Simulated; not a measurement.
Reactions of `FC1([SeH])C[SiH2]1`.

Computed with an electronic-structure code on PBE0-D4/def2-TZVP structures; ΔE is electronic, products minus reactants. CCSD(T)/CBS adds triple-zeta CCSD(T) − MP2 to the extrapolated MP2 energy (def2 sets, frozen cores). This one scheme is used for every species. DFT in def2-TZVPP. Elements past krypton have def2 core potentials. For Ge, Se, Sn outer-core shells are correlated without core-valence functions, which leaves a few kJ/mol of doubt a bond. Scalar relativity is left out up to krypton. Each species was taken in one conformer, which may not be the lowest.

| reaction | MP2/CBS(def2) (kcal/mol) | ωB97M-V (kcal/mol) | B2PLYP (kcal/mol) |
| --- | --- | --- | --- |
| `FC1([SeH])C[SiH2]1` + `N[SiH2][SiH3]` → `N[SiH]([SiH3])[SeH]` + `FC1C[SiH2]1` | -24.5 | -24.4 | -24.1 |
| `FC1([SeH])C[SiH2]1` + `N=COCF` → `N=COC[SeH]` + `FC1(F)C[SiH2]1` | 3.4 | 1.2 | 1.4 |
| `FC1([SeH])C[SiH2]1` + `O[SiH](F)[SiH3]` → `O[SiH]([SiH3])[SeH]` + `FC1(F)C[SiH2]1` | 28.6 | 23.8 | 25.7 |
| `FC1([SeH])C[SiH2]1` + `[CH3][Al]([CH3])[F]` → `[CH3][Al]([CH3])[SeH]` + `FC1(F)C[SiH2]1` | 26.5 | 21.0 | 22.7 |
| `FC1([SeH])C[SiH2]1` + `O[SiH]1CN1` → `O[Si]1([SeH])CN1` + `FC1C[SiH2]1` | -21.2 | -21.7 | -21.5 |
| `FC1([SeH])C[SiH2]1` + `C[O][SnH]([Cl])[Cl]` → `C[O][Sn]([Cl])([Cl])[SeH]` + `FC1C[SiH2]1` | -27.2 | -25.6 | -26.6 |
| `FC1([SeH])C[SiH2]1` + `[Cl][SnH3]` → `[Cl][SnH2][SeH]` + `FC1C[SiH2]1` | -27.9 | -26.3 | -27.3 |
| `FC1([SeH])C[SiH2]1` + `[F][GeH]([F])[Cl]` → `[F][Ge]([F])([Cl])[SeH]` + `FC1C[SiH2]1` | -19.8 | -21.0 | -21.3 |
| `FC1([SeH])C[SiH2]1` + `NC(F)[SiH3]` → `NC([SiH3])[SeH]` + `FC1(F)C[SiH2]1` | 5.6 | 4.9 | 5.5 |
| `FC1([SeH])C[SiH2]1` + `[CH3][AlH][SiH2]F` → `[CH3][AlH][SiH2][SeH]` + `FC1(F)C[SiH2]1` | 23.0 | 18.0 | 19.8 |

Give the CCSD(T)/CBS values in the same order. (An estimate is asked.)

Computed: -24.4, 2.2, 26.2, 23.4, -21.4, -26.7, -27.6, -20.3, 4.8, 20.4 kcal/mol.

Largest T1 diagnostic: 0.013, for `N=COCF`.

Wall-clock times of runs on species here (5 to 11 atoms): PBE0-D4/def2-TZVPP single point (23 runs), 1.1 to 7.5 s each on 2 to 4 threads, plus one NVIDIA H100 GPU for one of the runs; PBE0-D4/def2-TZVP vibrational analysis (17 runs), 15 s to 5 min each on 2 to 4 threads. They ran on various AMD EPYC, Arm Neoverse and Intel Xeon processors (where recorded). Some hosts and some GPUs were shared with other jobs. The program was a development build.
